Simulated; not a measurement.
## Nudged elastic band run: C$_{2}$H$_{3}$BrOSi

Input file:

```yaml
crystal:
  periodic: [false, false, false]
  atoms:
    - { symbol: O, position_ang: [-1.052899, 1.252874, 1.02929] }
    - { symbol: Si, position_ang: [0.155346, 0.324753, 0.349205] }
    - { symbol: Br, position_ang: [2.093205, 0.923385, 1.307315] }
    - { symbol: C, position_ang: [0.057904, -0.361033, -1.310625] }
    - { symbol: C, position_ang: [-0.1321, -1.310817, -0.340344] }
    - { symbol: H, position_ang: [-0.740004, 1.896259, 1.689777] }
    - { symbol: H, position_ang: [0.056107, -0.388848, -2.414208] }
    - { symbol: H, position_ang: [-0.345359, -2.393573, -0.366109] }
basis:
  gaussian: { orbitals: def2-SVP }
hamiltonian:
  xc: pbe
  dispersion: d4
neb:
  order_check: false
  images: 7
  f_tol: 0.05
  max_iterations: 60
  final_atoms:
    - { symbol: O, position_ang: [-0.57879524, 1.4503952, 1.29529782] }
    - { symbol: Si, position_ang: [0.37094043, 0.37711974, 0.43570783] }
    - { symbol: Br, position_ang: [2.41610544, 0.75677929, 1.20622826] }
    - { symbol: C, position_ang: [0.04591824, -0.26597033, -1.22104427] }
    - { symbol: C, position_ang: [-0.14853499, -1.21206724, -0.24907197] }
    - { symbol: H, position_ang: [-1.52588845, 1.39091665, 1.07183651] }
    - { symbol: H, position_ang: [-0.03847961, -0.27975899, -2.32201805] }
    - { symbol: H, position_ang: [-0.44906582, -2.27441432, -0.27263515] }
  initial_path:
    images:
      - { positions_ang: [[-1.052899, 1.252874, 1.02929], [0.155346, 0.324753, 0.349205], [2.093205, 0.923385, 1.307315], [0.057904, -0.361033, -1.310625], [-0.1321, -1.310817, -0.340344], [-0.740004, 1.896259, 1.689777], [0.056107, -0.388848, -2.414208], [-0.345359, -2.393573, -0.366109]] }
      - { positions_ang: [[-0.95017489, 1.26010042, 1.08103034], [0.19821234, 0.28012207, 0.44004812], [2.17117531, 0.86011167, 1.19279531], [0.06994386, -0.32212288, -1.2353751], [-0.14607771, -1.29207491, -0.31319131], [-0.9323481, 1.78383362, 1.4416131], [0.05359511, -0.2727624, -2.31763652], [-0.37212592, -2.3542076, -0.34498294]] }
      - { positions_ang: [[-0.84745078, 1.26732684, 1.13277068], [0.24107868, 0.23549115, 0.53089123], [2.24914562, 0.79683835, 1.07827561], [0.08198373, -0.28321277, -1.1601252], [-0.16005542, -1.27333281, -0.28603861], [-1.12469219, 1.67140824, 1.19344921], [0.05108321, -0.15667681, -2.22106504], [-0.39889285, -2.31484219, -0.32385688]] }
      - { positions_ang: [[-0.74472667, 1.27455326, 1.18451103], [0.28394503, 0.19086022, 0.62173435], [2.32711593, 0.73356502, 0.96375592], [0.09402359, -0.24430265, -1.08487531], [-0.17403313, -1.25459072, -0.25888592], [-1.31703629, 1.55898286, 0.94528531], [0.04857132, -0.04059121, -2.12449356], [-0.42565977, -2.27547679, -0.30273082]] }
      - { positions_ang: [[-0.64200257, 1.28177968, 1.23625137], [0.32681137, 0.1462293, 0.71257746], [2.40508625, 0.67029169, 0.84923623], [0.10606345, -0.20539254, -1.00962541], [-0.18801084, -1.23584863, -0.23173322], [-1.50938038, 1.44655748, 0.69712142], [0.04605942, 0.07549439, -2.02792208], [-0.4524267, -2.23611139, -0.28160476]] }
      - { positions_ang: [[-0.62620073, 1.32393356, 1.25101298], [0.33784363, 0.20395191, 0.64336005], [2.40784104, 0.69191359, 0.93848424], [0.09102715, -0.22053698, -1.06248012], [-0.17814188, -1.22990328, -0.23606791], [-1.5135074, 1.43264727, 0.79080019], [0.02492466, -0.01331896, -2.10144607], [-0.45158648, -2.24568712, -0.27936236]] }
      - { positions_ang: [[-0.6103989, 1.36608744, 1.2657746], [0.3488759, 0.26167452, 0.57414264], [2.41059584, 0.71353549, 1.02773224], [0.07599085, -0.23568143, -1.11533484], [-0.16827291, -1.22395793, -0.2404026], [-1.51763442, 1.41873706, 0.88447897], [0.0037899, -0.1021323, -2.17497006], [-0.45074626, -2.25526285, -0.27711995]] }
      - { positions_ang: [[-0.59459707, 1.40824132, 1.28053621], [0.35990816, 0.31939713, 0.50492524], [2.41335064, 0.73515739, 1.11698025], [0.06095454, -0.25082588, -1.16818955], [-0.15840395, -1.21801259, -0.24473728], [-1.52176143, 1.40482685, 0.97815774], [-0.01734486, -0.19094564, -2.24849405], [-0.44990604, -2.26483859, -0.27487755]] }
      - { positions_ang: [[-0.57879524, 1.4503952, 1.29529782], [0.37094043, 0.37711974, 0.43570783], [2.41610544, 0.75677929, 1.20622826], [0.04591824, -0.26597033, -1.22104427], [-0.14853499, -1.21206724, -0.24907197], [-1.52588845, 1.39091665, 1.07183651], [-0.03847961, -0.27975899, -2.32201805], [-0.44906582, -2.27441432, -0.27263515]] }
```

Command:

```bash
$ dft run input.yaml --threads 2 --pin off --max-ram 3072MiB --backend cpu --events-out ev --progress --plain --runs-dir out
```

Output, in part (warnings, iteration lines, the closing report on the highest movable image, with atoms numbered from 0):

```
NEB end point (image 0): max|allowed force component| = 8.280e-3 eV/Å (the criterion of neb.relax_end_points is 1.000e-2)
NEB end point (image 8): max|allowed force component| = 7.432e-3 eV/Å (the criterion of neb.relax_end_points is 1.000e-2)
NEB iter   1: max|band force component| = 1.516e2 eV/Å  barrier→ = 23.4214 eV  barrier← = 23.3900 eV  Δτ_max = 0.2000 Å  (258 SCF iters)
NEB iter   2: max|band force component| = 8.214e1 eV/Å  barrier→ = 11.5670 eV  barrier← = 11.5356 eV  Δτ_max = 0.1989 Å  (229 SCF iters)
NEB iter   3: max|band force component| = 4.053e1 eV/Å  barrier→ = 4.9970 eV  barrier← = 4.9656 eV  Δτ_max = 0.1966 Å  (218 SCF iters)
NEB iter   4: max|band force component| = 1.929e1 eV/Å  barrier→ = 1.9952 eV  barrier← = 1.9638 eV  Δτ_max = 0.1894 Å  (227 SCF iters)
NEB iter   5: max|band force component| = 8.896e0 eV/Å  barrier→ = 0.7204 eV  barrier← = 0.6889 eV  Δτ_max = 0.2000 Å  (216 SCF iters)
NEB iter   6: max|band force component| = 4.331e0 eV/Å  barrier→ = 0.8030 eV  barrier← = 0.7716 eV  Δτ_max = 0.1939 Å  (221 SCF iters)
NEB iter   7: max|band force component| = 1.417e0 eV/Å  barrier→ = 0.1837 eV  barrier← = 0.1523 eV  Δτ_max = 0.2000 Å  (216 SCF iters)
NEB iter   8: max|band force component| = 2.278e0 eV/Å  barrier→ = 0.1449 eV  barrier← = 0.1135 eV  Δτ_max = 0.0972 Å  (215 SCF iters)
NEB iter   9: max|band force component| = 5.956e-1 eV/Å  barrier→ = 0.0874 eV  barrier← = 0.0560 eV  Δτ_max = 0.1260 Å  (204 SCF iters)
NEB iter  10: max|band force component| = 8.640e-1 eV/Å  barrier→ = 0.0812 eV  barrier← = 0.0498 eV  Δτ_max = 0.0612 Å  (209 SCF iters)
NEB iter  11: max|band force component| = 4.910e-1 eV/Å  barrier→ = 0.0808 eV  barrier← = 0.0494 eV  CI = image 5  Δτ_max = 0.0633 Å  (197 SCF iters)
NEB iter  12: max|band force component| = 1.734e-1 eV/Å  barrier→ = 0.0821 eV  barrier← = 0.0507 eV  CI = image 5  Δτ_max = 0.0081 Å  (210 SCF iters)
NEB iter  13: max|band force component| = 1.887e-2 eV/Å  barrier→ = 0.0820 eV  barrier← = 0.0506 eV  CI = image 5  Δτ_max = 0.0000 Å  (391 SCF iters)
Total energy: -82060.86342930 eV, -3015.6811081757 hartree
Atom 0 at    -0.796852     1.161939     1.422238 Å, force    -0.014544     0.010342     0.012186 eV/Å
Atom 1 at     0.279762     0.294484     0.484581 Å, force     0.018734    -0.002078    -0.006162 eV/Å
Atom 2 at     2.334446     0.760720     1.220622 Å, force    -0.004854     0.002935     0.001137 eV/Å
Atom 3 at    -0.018072    -0.281140    -1.204943 Å, force    -0.009100    -0.004764     0.001455 eV/Å
Atom 4 at    -0.089003    -1.292182    -0.289151 Å, force     0.000242    -0.001099    -0.005054 eV/Å
Atom 5 at    -1.224129     1.909830     0.968553 Å, force     0.008710    -0.007906    -0.003986 eV/Å
Atom 6 at    -0.124629    -0.232272    -2.302201 Å, force     0.002765     0.004226    -0.001943 eV/Å
Atom 7 at    -0.269325    -2.378381    -0.355397 Å, force    -0.001954    -0.001656     0.002366 eV/Å
Dipole moment:    -0.311693     0.073673    -0.342744 e Å
```

The forces met the threshold. A vibrational analysis at the climbing image gives one clearly imaginary mode, 237i cm⁻¹: a first-order saddle point.

Final band (atoms are numbered from 1 in the order of the input):

```json
{"image": "0", "path coordinate (Å)": "0.00", "energy (kJ/mol)": "0.0", "dihedral H6–O1–Si2–Br3 (°)": "1"}
{"image": "1", "path coordinate (Å)": "0.24", "energy (kJ/mol)": "0.5", "dihedral H6–O1–Si2–Br3 (°)": "24"}
{"image": "2", "path coordinate (Å)": "0.49", "energy (kJ/mol)": "2.1", "dihedral H6–O1–Si2–Br3 (°)": "45"}
{"image": "3", "path coordinate (Å)": "0.73", "energy (kJ/mol)": "4.5", "dihedral H6–O1–Si2–Br3 (°)": "65"}
{"image": "4", "path coordinate (Å)": "0.97", "energy (kJ/mol)": "6.8", "dihedral H6–O1–Si2–Br3 (°)": "86"}
{"image": "5", "path coordinate (Å)": "1.22", "energy (kJ/mol)": "7.9", "dihedral H6–O1–Si2–Br3 (°)": "108"}
{"image": "6", "path coordinate (Å)": "1.50", "energy (kJ/mol)": "6.4", "dihedral H6–O1–Si2–Br3 (°)": "135"}
{"image": "7", "path coordinate (Å)": "1.79", "energy (kJ/mol)": "3.9", "dihedral H6–O1–Si2–Br3 (°)": "161"}
{"image": "8", "path coordinate (Å)": "2.07", "energy (kJ/mol)": "3.0", "dihedral H6–O1–Si2–Br3 (°)": "-179"}
```

Time of the run: 3.1 min on 2 threads of Arm Neoverse V1, with other jobs on the host, peak memory 0.15 GiB.
